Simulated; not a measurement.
Reactions of gallium trichloride (monomer) (`[Cl][Ga]([Cl])[Cl]`).

Calculated with an electronic-structure code (gas phase, PBE0-D4/def2-TZVP geometries, no zero-point term in ΔE). CCSD(T)/CBS is the MP2 limit (def2-TZVPP, def2-QZVPP) plus CCSD(T) − MP2 in def2-TZVPP, frozen cores. This one scheme is used for every species, atoms too. Functionals use def2-TZVPP. No spin–orbit coupling; open shells (•) take unrestricted orbitals. Spin–orbit coupling would lower the free atoms: a little for Cl; clearly for Ga. Elements past krypton have def2 core potentials. For Ga, Hf, I, W outer-core shells are correlated without core-valence functions, so the limit isn't a true one: a few kJ/mol of doubt a bond, and 10 to 20 or more in all where bonds break to atoms. Scalar relativity is left out up to krypton. One conformer a species, not always the lowest.

```csv
reaction,CCSD(T)/CBS(def2) (kJ/mol)
gallium trichloride + `C[N](C)[Hf]([F])([Cl])[N]=C=O` → `O=C=[N][Ga]([Cl])[Cl]` + `C[N](C)[Hf]([F])([Cl])[Cl]`,7
gallium trichloride + H–F → `[F][Ga]([Cl])[Cl]` + HCl,?
gallium trichloride + CH₃SH → `C[S][Ga]([Cl])[Cl]` + HCl,?
gallium trichloride + CH₃OH → `C[O][Ga]([Cl])[Cl]` + HCl,53
gallium trichloride + `[OH][W]([Cl])([Cl])([Cl])([Cl])[Cl]` → `[OH][Ga]([Cl])[Cl]` + `[Cl][W]([Cl])([Cl])([Cl])([Cl])[Cl]`,58
gallium trichloride + silanol → `[SiH3][O][Ga]([Cl])[Cl]` + HCl,38
gallium trichloride → 3 Cl• + Ga•,1106
gallium trichloride + H₂ → `[Cl][GaH][Cl]` + HCl,?
gallium trichloride + `FCCI` → `[Cl][Ga]([Cl])[I]` + `FCCCl`,5
gallium trichloride + dimethylamine → `C[N](C)[Ga]([Cl])[Cl]` + HCl,53
```

(1) Fill in the missing values. (An estimate is asked.)

Largest T1 diagnostic: 0.024, for `[Cl][W]([Cl])([Cl])([Cl])([Cl])[Cl]`.

Answers

(1) Computed: gallium trichloride + H–F → `[F][Ga]([Cl])[Cl]` + HCl: +38.8 kJ/mol; gallium trichloride + CH₃SH → `C[S][Ga]([Cl])[Cl]` + HCl: +13.7 kJ/mol; gallium trichloride + H₂ → `[Cl][GaH][Cl]` + HCl: +83.5 kJ/mol.

Wall times of runs on species here (2 to 15 atoms): PBE0-D4/def2-TZVPP single point (23 runs), 0.05 to 15 s each on 2 to 4 threads, plus one NVIDIA H100 GPU for 4 of the runs; PBE0-D4/def2-TZVP vibrational analysis (22 runs), 0.15 s to 4.1 min each on 2 to 4 threads, plus one NVIDIA H100 GPU for 4 of the runs. They ran on various AMD EPYC, Arm Neoverse and Intel Xeon processors (where recorded). Some hosts and some GPUs were shared with other jobs. The program was a development build.
